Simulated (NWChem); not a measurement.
```csv
,SMILES,formula,geometry optimised at
A,Nc1ccco1,C4H5NO,PBE0/def2-SVP
B,[SiH3][PbH],"PbSiH4, singlet",PBE0/def2-SVP
C,O=C[Si](O)(Cl)Cl,CH2Cl2O2Si,B3LYP/6-31G* (spherical d)
D,CCB(CC)CC,C6H15B,PBE0/def2-SVP
```

**Question.** Rank by dipole moment, lowest first, as NWChem gives it at LDA (Slater exchange, PW92)/def2-SVP; def2 core potentials past Kr. Flexible species stand in one conformer each, which need not be the lowest.

**Answer.** D (0.13 D), C (1.31 D), B (1.58 D), A (1.89 D)
